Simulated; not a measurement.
Reaction (ligand exchange at a Ge–N bond): `C[N](C)[GeH3]` + `[GeH3][SeH]` → `[GeH3][Se][GeH3]` + `CNC`

Gas-phase electronic energies from the program, PBE0-D4/def2-TZVP geometries. CCSD(T)/CBS adds triple-zeta CCSD(T) − MP2 to the extrapolated MP2 energy (def2 sets, frozen cores). Functionals use def2-TZVPP. For Ge, Se outer-core shells are correlated without core-valence functions, which leaves a few kJ/mol of doubt a bond. Scalar relativity is left out up to krypton.

`C[N](C)[GeH3]`:

Cartesian coordinates in Å:
```
C -0.253 -1.216 -0.792
N 0.294 0.009 -0.260
C 1.177 -0.220 0.859
Ge -0.855 1.440 -0.129
H -0.859 -1.782 -0.064
H 0.560 -1.876 -1.120
H -0.879 -1.010 -1.664
H 2.008 -0.867 0.552
H 0.684 -0.706 1.718
H 1.607 0.723 1.207
H -1.523 1.608 -1.502
H -0.007 2.664 0.248
H -1.953 1.232 0.946
```

`[GeH3][SeH]`:

```xyz
6

Ge   -0.038    0.590   -0.104
Se   -0.656   -1.509    0.772
H    -0.049    0.554   -1.639
H    -1.101    1.564    0.418
H     1.355    0.991    0.401
H     0.489   -2.190    0.152
```

`[GeH3][Se][GeH3]`:

Z-matrix (Å, degrees):
```
Ge
Se 1 2.354
H 1 1.534 2 106.0
H 1 1.537 2 110.0 3 119.6
H 1 1.537 2 110.0 3 -119.6
Ge 2 2.354 1 95.5 3 179.4
H 6 1.537 2 110.0 1 60.5
H 6 1.537 2 110.0 1 -60.2
H 6 1.534 2 106.0 1 -179.9
```

`CNC`:

Z-matrix (Å, degrees):
```
C
N 1 1.445
H 1 1.094 2 109.4
H 1 1.092 2 110.0 3 117.9
H 1 1.104 2 114.0 3 -120.2
C 2 1.445 1 112.8 3 65.3
H 2 1.011 1 109.8 3 -171.9
H 6 1.104 2 114.0 1 54.9
H 6 1.094 2 109.4 1 -65.3
H 6 1.092 2 110.0 1 176.8
```

| level | ΔE (kJ/mol) | difference from CCSD(T)/CBS |
| --- | --- | --- |
| LDA (SPW92) | -61.0 | 3.0 |
| r2SCAN-D4 | -67.1 | -3.1 |
| B97M-V | -61.4 | 2.6 |
| ωB97M-V | -64.8 | -0.8 |
| B2PLYP | -64.5 | -0.5 |
| revPBE | -72.0 | -8.0 |
| r2SCAN | -67.7 | -3.7 |
| PBE0 | -71.9 | -7.9 |
| r2SCAN0 | -70.4 | -6.4 |
| RPA@PBE/def2-TZVPP | -55.8 | 8.2 |
| CCSD(T)/def2-SVP | -54.4 | 9.6 |
| HF/def2-TZVPP | -69.4 | -5.4 |
| CCSD/def2-TZVPP | -61.2 | 2.8 |
| CCSD(T)/def2-TZVPP | -60.4 | 3.6 |
| HF/CBS(def2) | -68.8 | -4.8 |
| MP2/CBS(def2) | -65.7 | -1.7 |
| CCSD(T)/CBS | -64.0 | 0 |

Problem. What do rigid-rotor, harmonic-oscillator terms from PBE0-D4/def2-TZVP frequencies (298.15 K, 1 bar) make of the CCSD(T)/CBS value? (Best estimate.)

Solution. The calculation gave: ΔZPE = +10.8 kJ/mol, ΔH = -52.6 kJ/mol, ΔS = 6 J/(mol·K), ΔG = -54.4 kJ/mol.

Largest T1 diagnostic among the species: 0.011.

Leaving LDA and LC-ωPBE aside and taking each functional with its dispersion term where it has one, the values, not all of them listed here, spread over 10.5 kJ/mol, from HSE06-D4 to CAM-B3LYP-D4. LDA lies +8.7 kJ/mol from PBE without D4. At CCSD(T), def2-SVP lies +9.6 kJ/mol from the extrapolated value and def2-TZVPP +3.6 kJ/mol.

CCSD(T)/CBS has its own doubt, a few kJ/mol and more with outer-core shells, so smaller differences from it don't rank the levels.

Wall times of runs on species here (6 to 13 atoms): LC-wPBE/def2-TZVPP single point (2 runs), 1.9 to 3.1 s each on 4 threads; CAM-B3LYP-D4/def2-TZVPP single point (4 runs), 2.2 to 4.1 s each on 2 to 4 threads; r2SCAN-D4/def2-TZVPP single point (4 runs), 2.9 to 6 s each on 2 to 4 threads; B97M-V/def2-TZVPP single point (4 runs), 5.5 to 12 s each on 2 to 4 threads; PBE0-D4/def2-TZVP relaxation (4 runs), 11 to 28 s each on 2 to 4 threads; CCSD(T)/def2-TZVPP single point (4 runs), 26 s to 5 min each on 2 to 4 threads. They ran on various Arm Neoverse processors (where recorded). Some hosts were shared, and the program was a development build.
